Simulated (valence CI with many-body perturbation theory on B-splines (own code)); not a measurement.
**Which ion has this spectrum?**

A relativistic CI+MBPT calculation for an atom or ion with 82 electrons gives these levels (eV):

```tsv
J	Parity	E	g
4	even	0.0000	0.76
2	even	2.480	0.86
4	odd	4.745	0.67
5	even	6.194	0.94
5	odd	6.257	0.95
0	even	7.667	
4	even	7.764	0.96
1	even	8.155	0.24
1	odd	8.334	0.40
6	even	8.474	0.98
2	odd	8.966	1.16
3	even	8.979	0.98
7	even	9.060	0.99
2	even	9.089	0.77
```

The energies are calculated, and their last digits are not significant.

Q: Which is it?
A. Mt27+
B. Ds28+
C. Cn30+
D. Rg29+

A: D. Rg29+, ground level (5f5/2^4) J=4.

Timing: the run behind this took 7.8 min of wall time on one thread of Intel Xeon at 2.3 GHz. The host was shared with other jobs.
